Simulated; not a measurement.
```yaml
crystal:
  periodic: [false, false, false]
  atoms:
    - {symbol: Nb, position_ang: [-0.463854, -2.378952, -0.397099]}
    - {symbol: Nb, position_ang: [1.507500, -1.051341, 0.012471]}
    - {symbol: Nb, position_ang: [-0.755379, 0.284133, -0.111474]}
    - {symbol: Te, position_ang: [-2.245726, -1.005469, -1.955940]}
    - {symbol: Te, position_ang: [-0.198715, -1.395592, 2.155869]}
    - {symbol: Te, position_ang: [1.271606, 1.029784, -1.886795]}
    - {symbol: Te, position_ang: [-0.888769, 2.599242, 1.411888]}
    - {symbol: Te, position_ang: [1.773337, 1.918185, 0.771080]}
basis:
  gaussian: {orbitals: STO-3G}
magnetization: {spin_polarized: true, initial_magnetization: 1}
hamiltonian: {xc: {name: HSE06}, pseudopotentials: {relativity: none}}
scf: {omitted_lower_state_checks: [starts]}
output: {forces: true}
```

```sh
$ dft run in.yaml --threads 4 --pin off --events-out ev --progress --plain --max-ram 6963MiB
```

Q: Does this run fit into the memory that it is given?

A: No. It has 216 basis functions, and the program plans for 10 GiB where 7 GiB are given.

Timing: the calculation behind this (8 atoms in its input) lasted 9 s of wall time on 4 threads of Intel Xeon at 2.5 GHz. The host was shared with other jobs. The program was a development build.
